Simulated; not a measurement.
Ac0.2+, configuration [Rn] 6d1 7s(up 1, down 0.8) (fractional occupations, a model configuration).

All-electron calculation, scalar-relativistic Kohn-Sham, r2SCAN, spin-polarised, spherical densities, finite nucleus; open shells are filled with parallel spins first (spin-orbit coupling, left out, can overturn this in heavy ions); meta-GGA in the generalised Kohn-Sham scheme; Fermi nuclear charge, rms radius 5.6697 fm. Program: a radial shooting solver on a logarithmic mesh with Libxc functionals.

Energy parts (hartree):
part                       energy
total                 -25694.5112
kinetic                29796.8472
electron-nucleus      -64676.4946
Hartree                 9630.2974
exchange-correlation    -445.1613

Orbitals (lengths in bohr, moments of r in powers of bohr; <r^-3> diverges for s and p1/2):
orbital  occ.  eigenvalue (hartree)      <r>       <r^4>  <r^-3>
1s up       1             -3936.400  0.01433   2.336e-07       -
1s down     1             -3936.400  0.01433   2.336e-07       -
2s up       1             -728.0395  0.06020  0.00003249       -
2s down     1             -728.0389  0.06020  0.00003249       -
2p up       3             -611.5907  0.05562  0.00002868   41320
2p down     3             -611.5902  0.05562  0.00002868   41320
3s up       1             -182.1046   0.1552    0.001147       -
3s down     1             -182.1045   0.1552    0.001147       -
3p up       3             -149.3663   0.1587    0.001339    9917
3p down     3             -149.3661   0.1587    0.001339    9917
3d up       5             -119.3667   0.1443    0.001034    1131
3d down     5             -119.3663   0.1443    0.001034    1131
4s up       1             -45.58803   0.3376     0.02367       -
4s down     1             -45.58760   0.3376     0.02367       -
4p up       3             -34.83854   0.3621     0.03239    2555
4p down     3             -34.83819   0.3621     0.03239    2555
4d up       5             -23.44376   0.3772     0.04153   263.8
4d down     5             -23.44331   0.3772     0.04152   263.8
4f up       7             -11.20585   0.3789     0.05200   57.58
4f down     7             -11.20530   0.3789     0.05199   57.58
5s up       1              -9.84877   0.7161      0.4621       -
5s down     1              -9.84695   0.7161      0.4622       -
5p up       3              -6.61062   0.8053      0.7616   566.3
5p down     3              -6.60891   0.8054      0.7621   566.2
5d up       5              -3.04622   0.9609       1.699   46.48
5d down     5              -3.04478   0.9609       1.698   46.47
6s up       1              -1.56972    1.613       12.26       -
6s down     1              -1.56580    1.607       12.00       -
6p up       3              -0.81059    1.987       30.09   87.07
6p down     3              -0.79669    1.967       28.74   89.50
6d up       1              -0.12641    3.426       348.2   3.097
6d down     0              -0.09628    3.508       404.4   3.105
7s up       1              -0.19084    4.233       600.0       -
7s down   0.8              -0.16585    4.444       746.9       -

The highest occupied level is 6d up at -3.440 eV. The density falls to 0.001 e/bohr^3 at r = 5.46 bohr. The electron density at the nucleus is 5.308e+06 e/bohr^3 (large components only). The spin density at the nucleus is 28.55 e/bohr^3 (1s 0.22, 2s -0.33, 3s 0.03, 4s 0.47, 5s -0.24, 6s -8.90, 7s 37.30). Summed over all electrons, <r^2> = 105.6 bohr^2, which gives a Langevin (diamagnetic) susceptibility term of -83.7 x 10^-6 cm^3/mol. Spin moment in Bohr magnetons: 1.2.

Timing: the calculation behind this took 0.52 s (wall time) on one thread (processor not recorded).
